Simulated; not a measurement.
Question: The mean radii <r> (bohr) of the occupied orbitals of an atom or ion are listed with their occupations. Method: Dirac Kohn-Sham, XLYP, spin-unpolarised, spherical densities, finite nucleus; Fermi nuclear charge, rms radius of each element as measured or else 0.836 A^(1/3) + 0.57 fm; computed with a radial shooting solver on a logarithmic mesh with Libxc functionals.

orbital  occ.      <r>
1s1/2       2  0.01480
2s1/2       2  0.06134
2p1/2       2  0.04997
2p3/2       4  0.05946
3s1/2       2   0.1567
3p1/2       2   0.1473
3p3/2       4   0.1632
3d3/2       4   0.1407
3d5/2       6   0.1454
4s1/2       1   0.3082

Name the element and its charge. Open shells, if any, fill j = l - 1/2 first.

Answer: Z = 87, francium, charge +58: Fr58+ in [Ar] 3d10 4s1. The 1s radius gives Z: for a bare nucleus <r> = (2 gamma + 1)/(2Z) with gamma = sqrt(1 - (Z/c)^2), 0.01463 bohr for Z = 87, and screening makes it slightly larger (0.01480 here). The occupations add up to 29, and the charge is Z minus that.

The run behind this took 0.08 s (wall time) on one thread (processor not recorded).
